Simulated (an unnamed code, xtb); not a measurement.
**C4H8N2O: 6 structures ranked**

6 gas-phase structures of C4H8N2O, from a drawn sample of its isomers (lower ones may exist). Each was relaxed with GFN2-xTB; where two conformers were screened, the lower at r2SCAN-D4/def2-SVP is listed:

A. `[H]/N=C/CCC(N)=O`, a singlet
B. `C/N=C/CNC=O`, a singlet
C. `C/N=C/C(=O)NC`, a singlet
D. `[H]/N=C\CCC(N)=O`, a singlet
E. `[H]/N=C/C(=O)N(C)C`, a singlet
F. `[H]/N=C\CN(C)C=O`, a singlet

Problem. Estimate their order in r2SCAN-D4/def2-SVP energy at these geometries, lowest first.

Solution. Calculated order at r2SCAN-D4/def2-SVP: A (0.0), D (4.8), C (17.9), B (39.3), F (54.2), E (55.9) kJ/mol. Less than 1 kcal/mol parts F and E, so the order within that pair means little.

Energies above the lowest of each column, in kJ/mol; the last columns are at PBE-D3(BJ)/def2-SVP geometries and were run for some of them only (a dash: not run or not comparable):

```
structure  GFN2-xTB  HF/STO-3G  r2SCAN-D4/def2-SVP  PBE-D3(BJ)/def2-SVP  CCSD(T)/def2-SVP + ΔMP2/def2-TZVPP
        A      32.2       15.6                 0.0                  0.0                                 0.0
        D      29.4       15.8                 4.8                    –                                   –
        C       0.0        0.0                17.9                 14.6                                37.3
        B      16.6       26.3                39.3                 31.3                                50.1
        F      27.0       38.2                54.2                 46.7                                59.6
        E      29.7       41.9                55.9                 47.0                                   –
```

CCSD(T)/def2-SVP + ΔMP2/def2-TZVPP puts A lowest of those it was run on; GFN2-xTB picks C, HF/STO-3G picks C. Some further structures that were screened fall inside this span and aren't listed. Flexible structures stand in one conformer each, not always the lowest. B keeps a small imaginary mode. Frequencies (GFN2-xTB) were run for A, B, C, F alone. ΔMP2 is the change of the MP2 energy from the smaller to the larger basis.

Over these structures GFN2-xTB departs from r2SCAN-D4/def2-SVP by 23.1 kJ/mol on average once a common shift is removed. The r2SCAN-D4/def2-SVP energy: about 1.6 s on a shared host (unnamed code).

Hardware for the timed runs behind this: 4 threads of Arm Neoverse V1. The machines were shared with other jobs. The unnamed code was a development build.
